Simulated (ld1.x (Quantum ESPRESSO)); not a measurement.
**Pseudopotential generation for terbium (Tb): RRKJ, BP86, fully relativistic.**

ld1.x (Quantum ESPRESSO) 7.5 input, shortened:

```
&input
   title='Tb', zed=65., rel=2, dft='BP', iswitch=3,
   config='[Xe] 4f8 5d0 6s0 6p0', rel_dist='average'
 /
 &inputp
   pseudotype=2, tm=.false., rho0=0.01, lloc=-2, rcloc=1.10,
   nlcc=.true.
 /
4
5S  1  0   2.00   0.00  1.35  1.35  0.0
5P  2  1   6.00   0.00  0.65  0.65  0.0
5D  3  2   0.00   0.00  3.00  3.00  0.0
4F  4  3   8.00   0.00  1.00  1.00  0.0
 &test
   configts(1)='4f8 5s2 5p6 5d0 6s0 6p0'
 /
```

Open shells are filled in proportion to 2j + 1 (rel_dist='average').

All-electron outer shells of the reference configuration (BP86, scalar-relativistic, ld1.x):

```json
{"shell": "4p", "level (eV)": "-312.95", "outermost node (bohr)": "0.28", "outermost maximum (bohr)": "0.53"}
{"shell": "4d", "level (eV)": "-179.27", "outermost node (bohr)": "0.26", "outermost maximum (bohr)": "0.55"}
{"shell": "5s", "level (eV)": "-76.61", "outermost node (bohr)": "0.64", "outermost maximum (bohr)": "1.16"}
{"shell": "5p", "level (eV)": "-52.85", "outermost node (bohr)": "0.69", "outermost maximum (bohr)": "1.32"}
{"shell": "4f", "level (eV)": "-34.32", "outermost node (bohr)": "–", "outermost maximum (bohr)": "0.55"}
{"shell": "5d", "level (eV)": "-24.76", "outermost node (bohr)": "0.77", "outermost maximum (bohr)": "1.78"}
{"shell": "6s", "level (eV)": "-22.46", "outermost node (bohr)": "1.53", "outermost maximum (bohr)": "2.79"}
{"shell": "6p", "level (eV)": "-16.97", "outermost node (bohr)": "1.78", "outermost maximum (bohr)": "3.41"}
```

(1) Is a potential produced?

Results:

(1) No. ld1.x (Quantum ESPRESSO) 7.5 stopped with "compute_phi: phi has nodes before r_c": the RRKJ expansion in Bessel functions gave a pseudo-wave with a node inside its radius. The 5p radius of 0.65 bohr lies inside the outermost node of the all-electron wave at 0.69 bohr. Before that it printed "This function has    2 nodes for 0 < r <    0.654".

Cost: the calculation behind this lasted 0.67 s of wall time on one thread (processor not recorded).
